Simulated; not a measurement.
Species: chlorogallium phthalocyanine, charge 0, multiplicity 1, gas phase. Level: PBE-D3(BJ)/def2-SVP. The geometry has C4v symmetry (within 0.05 Å) and had no frequency check at the DFT level, so a distortion to lower symmetry isn't ruled out. 1 Ha = 27.2114 eV.

```
state (all at the geometry of the parent)  total energy (Ha)
-----------------------------------------  -----------------
parent, N electrons                              -4048.44626
N − 1 electrons                                  -4048.20775
N + 1 electrons                                  -4048.52667
```

The Kohn–Sham HOMO–LUMO gap of the parent is 1.40 eV, and the atom farthest from the centroid lies 7.6 Å from it.

Q: Work out the vertical ionisation energy, the vertical electron affinity and the fundamental gap. Read what the fundamental gap exceeds the Kohn–Sham gap by as a charging energy e²/C, and give C and the radius of a conducting sphere of that capacitance.

A: IE = E(N − 1) − E(N) = 0.23851 Ha = 6.49 eV. EA = E(N) − E(N + 1) = 0.08041 Ha = 2.19 eV. Both are measured against an electron at rest far away. Fundamental gap IE − EA = 4.30 eV. The basis has no diffuse functions, which puts the anion too high, so the affinity is too small and the gap too large. Charging energy U = 4.30 − 1.40 = 2.90 eV. C = e²/U = 0.1602 aF·eV / 2.90 eV = 0.055 aF. A sphere has C = 4πε₀R, so R = 14.40 eV·Å / U = 5.0 Å, against 7.6 Å to the farthest nucleus. The reading is a model: it holds as far as a semilocal functional adds the electron as a classical charge, and a dielectric around the species lowers U.
